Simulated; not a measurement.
C3H9O3Si, charge +1, quintet, geometry from GFN2-xTB of the parent state (a state made from the parent by changing its charge; the spin is typed, not shown lowest); HF/STO-3G.

The program was given this input:
Input:
```yaml
crystal:
  periodic: [false, false, false]
  atoms:
    - {symbol: C, position_ang: [-0.74134480, 2.70764954, -0.13138883]}
    - {symbol: O, position_ang: [0.08288275, 1.55676876, 0.03888895]}
    - {symbol: Si, position_ang: [-0.00018666, -0.00012972, -0.00036092]}
    - {symbol: O, position_ang: [1.27315413, -0.85519734, 0.28185957]}
    - {symbol: C, position_ang: [2.65468481, -0.70194695, 0.59916505]}
    - {symbol: O, position_ang: [-1.35521901, -0.70150624, -0.32290310]}
    - {symbol: C, position_ang: [-1.91367944, -2.00557167, -0.46569038]}
    - {symbol: H, position_ang: [-1.76008710, 2.43681533, -0.39725625]}
    - {symbol: H, position_ang: [-0.73429349, 3.26119541, 0.80686588]}
    - {symbol: H, position_ang: [-0.29799489, 3.31539997, -0.91936458]}
    - {symbol: H, position_ang: [2.92959563, 0.34476500, 0.70301109]}
    - {symbol: H, position_ang: [2.83785412, -1.23143511, 1.53348060]}
    - {symbol: H, position_ang: [3.23107694, -1.16218244, -0.20258873]}
    - {symbol: H, position_ang: [-2.69702564, -2.11386226, 0.28364450]}
    - {symbol: H, position_ang: [-2.34819599, -2.06926013, -1.46268203]}
    - {symbol: H, position_ang: [-1.16282244, -2.78092662, -0.33533620]}
basis:
  gaussian:
    orbitals: STO-3G
hamiltonian:
  xc: hf
total_charge: 1
magnetization: {spin_polarized: false, initial_magnetization: 4}
```

### Question
Predict the main parts of the log of this run.

### Answer

```
Functional definition: HF
656 factors; integrals over basis functions are off by at most 3.6e-5 eV
mean field evaluation 1: about -16972.7074 eV, gradient 3.3e1 eV
mean field evaluation 2: about -16973.1020 eV, gradient 3.3e1 eV
mean field evaluation 4: about -16981.6644 eV, gradient 5.6e0 eV
mean field evaluation 8: about -16981.9834 eV, gradient 1.3e-1 eV
mean field evaluation 16: about -16981.8441 eV, gradient 3.1e0 eV
mean field evaluation 32: about -16979.1092 eV, gradient 9.0e0 eV
mean field evaluation 64: about -16981.5766 eV, gradient 1.7e0 eV
mean field evaluation 96: about -16970.5759 eV, gradient 2.7e1 eV
mean field evaluation 128: about -16981.9676 eV, gradient 1.3e-4 eV
mean field -16981.98348730 eV, -624.0763823565 hartree, gradient 1.4e-5 eV, S^2 6.000000; 2 other end points of the search recorded, 0 dependent functions left out
reference -16981.98348730 eV, -624.0763823565 hartree; 34, 30 occupied and 14, 18 virtual orbitals, 656 factors
Total energy: -16981.98348730 eV, -624.0763823565 hartree
```
